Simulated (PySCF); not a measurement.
Compound: (NaCCH)2 ring, C₄H₂Na₂.
Bonds: Na1–C2, Na1–C5, C2–C3, C2–Na4, Na4–C5, C5–C6. Hydrogens: H7 on C3; H8 on C6.

The closed-shell ground state was solved at several levels (PySCF, density fitting, gas phase, non-relativistic). Isolated species at its PBE0-D3(BJ)/def2-SVP geometry (one conformer only).

```
              level  basis functions  total energy (Eh)  HOMO (eV)  LUMO (eV)  gap (eV)  dipole (D)
      PBE0/pcSseg-1              110          -477.6929      -6.77      -0.46      6.31        0.03
CAM-B3LYP/def2-SVPD              132          -477.7873      -8.15      -0.10      8.05        0.04
```

(1) What might B3LYP/pcSseg-1 (110 basis functions) give for the same quantities?

(2) Over all these levels, which gives the widest orbital gap and which the narrowest?

(3) How far do the dipole and the HOMO energy spread over the levels?

Answers

(1) Total energy -478.1373 Eh, HOMO -6.50 eV, LUMO -0.72 eV, gap 5.78 eV, dipole 0.04 D.

(2) CAM-B3LYP/def2-SVPD (range-separated hybrid) has the widest, 8.05 eV, and B3LYP/pcSseg-1 (global hybrid, 20 % exact exchange) the narrowest, 5.78 eV. Functional and basis both differ between the two, so the spread mixes both effects.

(3) The dipole runs from 0.03 to 0.04 D (mean 0.04 D) and the HOMO from -8.15 to -6.50 eV.

Wall-clock times with 8 atoms in the input: B3LYP/pcSseg-1 NMR shielding, 4.7 s; PBE0/pcSseg-1 NMR shielding, 5.5 s; TDDFT CAM-B3LYP/def2-SVPD, 15 s. They ran on one thread (processor not recorded). Each time covers all that its run computed.
